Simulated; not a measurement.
Tb2+, configuration [Xe] 4f9. All-electron calculation, Dirac Kohn-Sham, PBEsol, spin-unpolarised, spherical densities, finite nucleus; open shells fill j = l - 1/2 first; Fermi nuclear charge, rms radius 5.06 fm. Program: a radial shooting solver on a logarithmic mesh with Libxc functionals.

Spin-orbit splittings of the eigenvalues, e(l+1/2) - e(l-1/2), with zeta = 2 splitting/(2l+1) and mean radii in bohr:

| shell | occ. | splitting (eV) | zeta (eV) | <r> j=l-1/2 | <r> j=l+1/2 |
|---|---|---|---|---|---|
| 2p | 6 | 746.1 | 497.4 | 0.07591 | 0.08285 |
| 3p | 6 | 154.0 | 102.7 | 0.2287 | 0.2419 |
| 3d | 10 | 33.61 | 13.45 | 0.2141 | 0.2182 |
| 4p | 6 | 34.33 | 22.89 | 0.5529 | 0.5833 |
| 4d | 10 | 6.197 | 2.479 | 0.6181 | 0.6289 |
| 4f | 9 | 0.7859 | 0.2245 | 0.8863 | 0.9038 |
| 5p | 6 | 4.430 | 2.954 | 1.493 | 1.592 |

The calculation behind this took 0.12 s on one thread (processor not recorded).
